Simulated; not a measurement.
Reactions of GeH7NOSi (`N[SiH2][O][GeH3]`).

Computed with an electronic-structure code on PBE0-D4/def2-TZVP structures; ΔE is electronic, products minus reactants. CBS: MP2 limit from def2 TZ/QZ plus the TZ coupled-cluster correction, frozen cores. This one scheme is used for every species. DFT in def2-TZVPP. def2 core potentials past Kr. For Ge, Hf, Se outer-core shells are correlated without core-valence functions, which leaves a few kJ/mol of doubt a bond. Scalar relativity is left out up to krypton. Each species was taken in one conformer, which may not be the lowest.

| reaction | CCSD(T)/CBS(def2) (kcal/mol) |
| --- | --- |
| `N[SiH2][O][GeH3]` + `C=C(O)C#N` → `O[SiH2][O][GeH3]` + `C=C(N)C#N` | -17.0 |
| `N[SiH2][O][GeH3]` + `C=CC(=C)N` → `C=C[SiH2]N` + `C=C(N)[O][GeH3]` | 38.2 |
| `N[SiH2][O][GeH3]` + `[CH3][Hf]([CH3])([F])[F]` → `F[SiH2][O][GeH3]` + `[CH3][Hf]([CH3])([NH2])[F]` | 6.3 |
| `N[SiH2][O][GeH3]` + `BCC[SiH3]` → `B[CH2][GeH3]` + `N[SiH2]OC[SiH3]` | 20.1 |
| `N[SiH2][O][GeH3]` + `O=CO` → `N[SiH2]OC=O` + `[OH][GeH3]` | 5.5 |
| `N[SiH2][O][GeH3]` + `[SiH3]Cl` → `N[SiH2][SiH2]Cl` + `[OH][GeH3]` | 30.8 |
| `N[SiH2][O][GeH3]` + H₂Se → `N[SiH2][SeH]` + `[OH][GeH3]` | ? |
| `N[SiH2][O][GeH3]` + `C[SiH2]O` → `C[SiH2]O[SiH2]N` + `[OH][GeH3]` | -1.4 |
| `N[SiH2][O][GeH3]` + `[SiH3][GeH2][SiH2][GeH2][SiH3]` → `[SiH3][GeH2][SiH2][GeH2][GeH3]` + `N[SiH2]O[SiH3]` | ? |
| `N[SiH2][O][GeH3]` + `N[SiH](O)Cl` → `N[SiH2]O[SiH](N)Cl` + `[OH][GeH3]` | ? |

Question: Fill in the missing values. (An estimate is asked.)

Answer: The calculation gave: `N[SiH2][O][GeH3]` + H₂Se → `N[SiH2][SeH]` + `[OH][GeH3]`: +12.5 kcal/mol; `N[SiH2][O][GeH3]` + `[SiH3][GeH2][SiH2][GeH2][SiH3]` → `[SiH3][GeH2][SiH2][GeH2][GeH3]` + `N[SiH2]O[SiH3]`: -20.4 kcal/mol; `N[SiH2][O][GeH3]` + `N[SiH](O)Cl` → `N[SiH2]O[SiH](N)Cl` + `[OH][GeH3]`: -0.9 kcal/mol.

Largest T1 diagnostic: 0.016, for `O=CO`.

Wall times of runs on species here (3 to 17 atoms): PBE0-D4/def2-TZVPP single point (27 runs), 0.4 to 9.5 s each on 2 to 4 threads, plus one NVIDIA H100 GPU for 3 of the runs; PBE0-D4/def2-TZVP vibrational analysis (18 runs), 4.5 s to 5.3 min each on 2 to 4 threads, plus one NVIDIA H100 GPU for one of the runs. They ran on various AMD EPYC, Arm Neoverse and Intel Xeon processors (where recorded). Some hosts and some GPUs were shared with other jobs. The program was a development build.
